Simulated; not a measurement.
# Nudged elastic band run: H8O2Si2

Input:

```yaml
crystal:
  periodic: [false, false, false]
  atoms:
    - { symbol: Si, position_ang: [-0.142027, 0.180431, 0.108835] }
    - { symbol: O, position_ang: [-0.322929, -0.401146, 1.698308] }
    - { symbol: Si, position_ang: [-1.456223, -0.250065, 2.937961] }
    - { symbol: H, position_ang: [-2.527018, -1.299008, 2.790369] }
    - { symbol: H, position_ang: [-0.736691, -0.455736, 4.239576] }
    - { symbol: H, position_ang: [-2.092621, 1.113835, 2.908579] }
    - { symbol: H, position_ang: [1.28314, 0.562358, -0.132271] }
    - { symbol: H, position_ang: [-1.012161, 1.408321, -0.007548] }
    - { symbol: H, position_ang: [-0.633395, -0.831435, -0.885405] }
    - { symbol: O, position_ang: [1.500078, -2.2603, 0.686588] }
    - { symbol: H, position_ang: [0.805792, -2.898553, 0.435122] }
    - { symbol: H, position_ang: [1.092657, -1.821803, 1.462885] }
basis:
  gaussian: { orbitals: def2-SVP }
hamiltonian:
  xc: revpbe
  dispersion: d4
neb:
  order_check: false
  images: 5
  f_tol: 0.03
  max_iterations: 60
  final_atoms:
    - { symbol: Si, position_ang: [0.20403554, -0.47666652, -0.66535236] }
    - { symbol: O, position_ang: [0.2638917, 0.06789638, 2.71543404] }
    - { symbol: Si, position_ang: [-1.24845376, -0.28126227, 3.35618477] }
    - { symbol: H, position_ang: [-2.29248259, -0.49762778, 2.28073635] }
    - { symbol: H, position_ang: [-1.24565026, -1.52577866, 4.21741462] }
    - { symbol: H, position_ang: [-1.65233383, 0.8940597, 4.19772946] }
    - { symbol: H, position_ang: [1.17058141, 0.6575278, -0.5435534] }
    - { symbol: H, position_ang: [-1.21081813, -0.00401686, -0.47932826] }
    - { symbol: H, position_ang: [0.32409965, -1.13252328, -2.01621027] }
    - { symbol: O, position_ang: [0.66203755, -1.58737887, 0.55298948] }
    - { symbol: H, position_ang: [0.19423727, -2.4413536, 0.53303462] }
    - { symbol: H, position_ang: [0.58945744, -0.62597703, 2.09391996] }
  initial_path:
    images:
      - { positions_ang: [[-0.142027, 0.180431, 0.108835], [-0.322929, -0.401146, 1.698308], [-1.456223, -0.250065, 2.937961], [-2.527018, -1.299008, 2.790369], [-0.736691, -0.455736, 4.239576], [-2.092621, 1.113835, 2.908579], [1.28314, 0.562358, -0.132271], [-1.012161, 1.408321, -0.007548], [-0.633395, -0.831435, -0.885405], [1.500078, -2.2603, 0.686588], [0.805792, -2.898553, 0.435122], [1.092657, -1.821803, 1.462885]] }
      - { positions_ang: [[-0.09253494, 0.11486053, 0.07083598], [-0.21618868, -0.26483549, 1.80709687], [-1.41147685, -0.29562528, 2.95433336], [-2.43245569, -1.27561578, 2.60346068], [-0.77899979, -0.67367448, 4.21635396], [-2.06414335, 1.02083512, 3.0721321], [1.31723605, 0.36730714, -0.24988165], [-0.90088651, 1.32876281, -0.17454898], [-0.64885114, -0.95861858, -0.75037288], [1.34541308, -2.03307727, 0.67184419], [0.69375213, -2.73612414, 0.4784701], [0.94773769, -1.54729559, 1.54327528]] }
      - { positions_ang: [[-0.04304288, 0.04929006, 0.03283695], [-0.10944836, -0.12852497, 1.91588575], [-1.36673071, -0.34118556, 2.97070572], [-2.33789337, -1.25222356, 2.41655236], [-0.82130858, -0.89161296, 4.19313192], [-2.0356657, 0.92783525, 3.2356852], [1.3513321, 0.17225628, -0.3674923], [-0.78961202, 1.24920463, -0.34154996], [-0.66430727, -1.08580217, -0.61534077], [1.19074815, -1.80585454, 0.65710037], [0.58171226, -2.57369527, 0.5218182], [0.80281838, -1.27278818, 1.62366557]] }
      - { positions_ang: [[0.00644919, -0.0162804, -0.00516207], [-0.00270805, 0.00778554, 2.02467462], [-1.32198456, -0.38674584, 2.98707808], [-2.24333106, -1.22883134, 2.22964404], [-0.86361737, -1.10955144, 4.16990987], [-2.00718806, 0.83483537, 3.39923829], [1.38542816, -0.02279458, -0.48510294], [-0.67833753, 1.16964644, -0.50855094], [-0.67976341, -1.21298575, -0.48030865], [1.03608323, -1.57863181, 0.64235656], [0.4696724, -2.41126641, 0.5651663], [0.65789907, -0.99828077, 1.70405585]] }
      - { positions_ang: [[0.0723113, -0.16974244, -0.2252255], [0.08615854, 0.02782248, 2.25492776], [-1.29747429, -0.35158465, 3.11011364], [-2.2597149, -0.98509682, 2.24667481], [-0.99096167, -1.24829385, 4.18574479], [-1.88890331, 0.85457681, 3.66540202], [1.31381257, 0.20397955, -0.50458643], [-0.85583107, 0.77842534, -0.49881005], [-0.34514239, -1.18616493, -0.99227586], [0.91140134, -1.5815475, 0.61256753], [0.37786069, -2.42129547, 0.55445574], [0.63508519, -0.87417953, 1.83401056]] }
      - { positions_ang: [[0.13817342, -0.32320448, -0.44528893], [0.17502512, 0.04785943, 2.4851809], [-1.27296403, -0.31642346, 3.23314921], [-2.27609875, -0.7413623, 2.26370558], [-1.11830597, -1.38703625, 4.2015797], [-1.77061857, 0.87431825, 3.93156574], [1.24219699, 0.43075367, -0.52406991], [-1.0333246, 0.38720424, -0.48906916], [-0.01052137, -1.1593441, -1.50424306], [0.78671944, -1.58446318, 0.5827785], [0.28604898, -2.43132454, 0.54374518], [0.61227131, -0.75007828, 1.96396526]] }
      - { positions_ang: [[0.20403554, -0.47666652, -0.66535236], [0.2638917, 0.06789638, 2.71543404], [-1.24845376, -0.28126227, 3.35618477], [-2.29248259, -0.49762778, 2.28073635], [-1.24565026, -1.52577866, 4.21741462], [-1.65233383, 0.8940597, 4.19772946], [1.17058141, 0.6575278, -0.5435534], [-1.21081813, -0.00401686, -0.47932826], [0.32409965, -1.13252328, -2.01621027], [0.66203755, -1.58737887, 0.55298948], [0.19423727, -2.4413536, 0.53303462], [0.58945744, -0.62597703, 2.09391996]] }
```

Run as:

```bash
$ dft run input.yaml --threads 2 --pin off --max-ram 3072MiB --backend cpu --events-out ev --progress --plain --runs-dir out
```

Output, in part (warnings, iteration lines, the closing report on the highest movable image, with atoms numbered from 0):

```
NEB end point (image 0): max|allowed force component| = 1.253e-2 eV/Å (the criterion of neb.relax_end_points is 1.000e-2)
NEB end point (image 6): max|allowed force component| = 1.308e-2 eV/Å (the criterion of neb.relax_end_points is 1.000e-2)
NEB iter   1: max|band force component| = 3.845e0 eV/Å  barrier→ = 2.8622 eV  barrier← = 2.8014 eV  Δτ_max = 0.1961 Å  (180 SCF iters)
NEB iter   2: max|band force component| = 1.595e0 eV/Å  barrier→ = 1.3428 eV  barrier← = 1.2820 eV  Δτ_max = 0.1948 Å  (151 SCF iters)
NEB iter   3: max|band force component| = 1.379e0 eV/Å  barrier→ = 1.1979 eV  barrier← = 1.1372 eV  Δτ_max = 0.1939 Å  (142 SCF iters)
NEB iter   4: max|band force component| = 5.419e-1 eV/Å  barrier→ = 1.1645 eV  barrier← = 1.1037 eV  CI = image 3  Δτ_max = 0.1989 Å  (141 SCF iters)
NEB iter   5: max|band force component| = 4.687e-1 eV/Å  barrier→ = 1.1766 eV  barrier← = 1.1158 eV  CI = image 3  Δτ_max = 0.1522 Å  (146 SCF iters)
NEB iter   6: max|band force component| = 2.770e-1 eV/Å  barrier→ = 1.1367 eV  barrier← = 1.0759 eV  CI = image 3  Δτ_max = 0.2000 Å  (141 SCF iters)
NEB iter   7: max|band force component| = 2.916e-1 eV/Å  barrier→ = 1.0931 eV  barrier← = 1.0324 eV  CI = image 3  Δτ_max = 0.1006 Å  (138 SCF iters)
NEB iter   8: max|band force component| = 2.025e-1 eV/Å  barrier→ = 1.0726 eV  barrier← = 1.0119 eV  CI = image 3  Δτ_max = 0.1004 Å  (141 SCF iters)
NEB iter   9: max|band force component| = 1.596e-1 eV/Å  barrier→ = 1.0581 eV  barrier← = 0.9973 eV  CI = image 3  Δτ_max = 0.1006 Å  (140 SCF iters)
NEB iter  10: max|band force component| = 1.733e-1 eV/Å  barrier→ = 1.0414 eV  barrier← = 0.9806 eV  CI = image 3  Δτ_max = 0.1008 Å  (140 SCF iters)
NEB iter  11: max|band force component| = 1.321e-1 eV/Å  barrier→ = 1.0271 eV  barrier← = 0.9663 eV  CI = image 3  Δτ_max = 0.1008 Å  (140 SCF iters)
NEB iter  12: max|band force component| = 1.114e-1 eV/Å  barrier→ = 1.0140 eV  barrier← = 0.9532 eV  CI = image 3  Δτ_max = 0.1004 Å  (139 SCF iters)
NEB iter  13: max|band force component| = 9.444e-2 eV/Å  barrier→ = 1.0049 eV  barrier← = 0.9442 eV  CI = image 3  Δτ_max = 0.0939 Å  (139 SCF iters)
NEB iter  14: max|band force component| = 1.052e-1 eV/Å  barrier→ = 0.9992 eV  barrier← = 0.9384 eV  CI = image 3  Δτ_max = 0.0477 Å  (139 SCF iters)
NEB iter  15: max|band force component| = 4.778e-2 eV/Å  barrier→ = 0.9962 eV  barrier← = 0.9354 eV  CI = image 3  Δτ_max = 0.0545 Å  (141 SCF iters)
NEB iter  16: max|band force component| = 3.629e-2 eV/Å  barrier→ = 0.9936 eV  barrier← = 0.9329 eV  CI = image 3  Δτ_max = 0.0944 Å  (140 SCF iters)
NEB iter  17: max|band force component| = 4.245e-2 eV/Å  barrier→ = 0.9918 eV  barrier← = 0.9310 eV  CI = image 3  Δτ_max = 0.0453 Å  (143 SCF iters)
NEB iter  18: max|band force component| = 3.481e-2 eV/Å  barrier→ = 0.9906 eV  barrier← = 0.9298 eV  CI = image 3  Δτ_max = 0.0471 Å  (142 SCF iters)
NEB iter  19: max|band force component| = 4.329e-2 eV/Å  barrier→ = 0.9896 eV  barrier← = 0.9288 eV  CI = image 3  Δτ_max = 0.0237 Å  (145 SCF iters)
NEB iter  20: max|band force component| = 3.256e-2 eV/Å  barrier→ = 0.9891 eV  barrier← = 0.9283 eV  CI = image 3  Δτ_max = 0.0236 Å  (138 SCF iters)
NEB iter  21: max|band force component| = 2.286e-2 eV/Å  barrier→ = 0.9887 eV  barrier← = 0.9279 eV  CI = image 3  Δτ_max = 0.0224 Å  (137 SCF iters)
NEB iter  22: max|band force component| = 2.286e-2 eV/Å  barrier→ = 0.9884 eV  barrier← = 0.9276 eV  CI = image 3  Δτ_max = 0.0186 Å  (29 SCF iters)
NEB iter  23: max|band force component| = 4.692e-2 eV/Å  barrier→ = 0.9882 eV  barrier← = 0.9274 eV  CI = image 3  Δτ_max = 0.0236 Å  (29 SCF iters)
NEB iter  24: max|band force component| = 2.660e-2 eV/Å  barrier→ = 0.9880 eV  barrier← = 0.9272 eV  CI = image 3  Δτ_max = 0.0170 Å  (143 SCF iters)
NEB iter  25: max|band force component| = 3.719e-2 eV/Å  barrier→ = 0.9878 eV  barrier← = 0.9270 eV  CI = image 3  Δτ_max = 0.0472 Å  (30 SCF iters)
NEB iter  26: max|band force component| = 3.106e-2 eV/Å  barrier→ = 0.9877 eV  barrier← = 0.9269 eV  CI = image 3  Δτ_max = 0.0261 Å  (143 SCF iters)
NEB iter  27: max|band force component| = 2.200e-2 eV/Å  barrier→ = 0.9876 eV  barrier← = 0.9268 eV  CI = image 3  Δτ_max = 0.0106 Å  (146 SCF iters)
NEB iter  28: max|band force component| = 2.286e-2 eV/Å  barrier→ = 0.9875 eV  barrier← = 0.9267 eV  CI = image 3  Δτ_max = 0.0000 Å  (156 SCF iters)
Total energy: -19967.81530225 eV, -733.8036776865 hartree
Atom 0 at     0.011935    -0.410630    -0.045516 Å, force    -0.000934    -0.004793     0.000752 eV/Å
Atom 1 at    -0.184274    -0.491212     1.931807 Å, force    -0.000383    -0.008571    -0.000980 eV/Å
Atom 2 at    -1.363892    -0.061531     3.046286 Å, force     0.000173     0.001003     0.000795 eV/Å
Atom 3 at    -2.702351     0.048580     2.361933 Å, force     0.001142     0.001682    -0.000419 eV/Å
Atom 4 at    -1.441060    -1.123477     4.112974 Å, force    -0.001042    -0.000165    -0.000193 eV/Å
Atom 5 at    -1.042460     1.257019     3.699095 Å, force     0.001089    -0.000805     0.001053 eV/Å
Atom 6 at     0.677386     0.929469    -0.046048 Å, force     0.000973    -0.000928    -0.000431 eV/Å
Atom 7 at    -1.497887    -0.384829    -0.133856 Å, force    -0.001222     0.001458     0.000040 eV/Å
Atom 8 at     0.322178    -0.991129    -1.426283 Å, force     0.002081    -0.001323     0.001200 eV/Å
Atom 9 at     1.217950    -1.700344     0.706321 Å, force     0.002052     0.004406    -0.007532 eV/Å
Atom 10 at     1.097299    -2.607448     0.366908 Å, force     0.000342    -0.000015    -0.000480 eV/Å
Atom 11 at     0.663779    -1.417568     1.669377 Å, force    -0.004271     0.008051     0.006195 eV/Å
Dipole moment:     0.047256    -0.458995     0.081726 e Å
```

It converged. The band force fell under the threshold earlier too, but the program's further tests of the path sent the band on. A vibrational analysis at the climbing image gives one clearly imaginary mode, 631i cm⁻¹: a first-order saddle point. The orbitals stay closed-shell, which can raise the energy where a bond breaks towards radicals; this wasn't checked here.

Final band (atoms are numbered from 1 in the order of the input):

| image | path coordinate (Å) | energy (eV) | Si1–O2 (Å) | O10–H12 (Å) | Si1–O10 (Å) |
| --- | --- | --- | --- | --- | --- |
| 0 | 0.00 | 0.00 | 1.70 | 0.98 | 3.00 |
| 1 | 1.50 | 0.00 | 1.70 | 0.98 | 2.97 |
| 2 | 3.00 | 0.08 | 1.71 | 0.98 | 2.84 |
| 3 | 4.50 | 0.99 | 1.99 | 1.15 | 1.92 |
| 4 | 5.51 | 0.22 | 2.63 | 1.70 | 1.73 |
| 5 | 6.53 | 0.08 | 3.18 | 1.81 | 1.71 |
| 6 | 7.54 | 0.06 | 3.42 | 1.82 | 1.71 |

The run took 8.3 min on 2 threads of Intel(R) Xeon(R) Processor @ 2.50GHz (Skylake/Cascade Lake), with other jobs on the host, peak memory 0.15 GiB.
